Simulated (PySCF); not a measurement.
Computed shifts of a molecule C4H11NSi, PBE/pcSseg-1 in PySCF, GIAO, gas phase, atoms alike by connectivity averaged where their shifts nearly agree, in ppm (number of nuclei): ¹³C: 190.6 (1), 39.6 (1), 27.8 (1), -0.9 (1). ²⁹Si: -46.8 (1). ¹⁵N: 372.4 (1). ¹H: 5.22 (2), 2.49 (3), 2.20 (3), 0.73 (3). References: ¹³C against TMS (σ = 182.0 ppm); ²⁹Si against TMS (σ = 335.4 ppm); ¹⁵N against NH3 (σ = 267.0 ppm); ¹H against TMS (σ = 31.49 ppm), references at their B3LYP-D3(BJ)/def2-TZVP geometries, non-relativistic. The structure is a stationary point at B3LYP-D3(BJ)/def2-SVP. The geometry has at least one imaginary mode, so it is a saddle point at that level. Other conformers were not sampled.

### Question
Identify the compound among the candidates.
A) C[SiH2][C@@H]1CCN1
B) C[SiH2]N=C(C)C
C) CC[SiH2]/C=N/C
D) CC(C)=NC[SiH3]

### Answer
B, C[SiH2]N=C(C)C
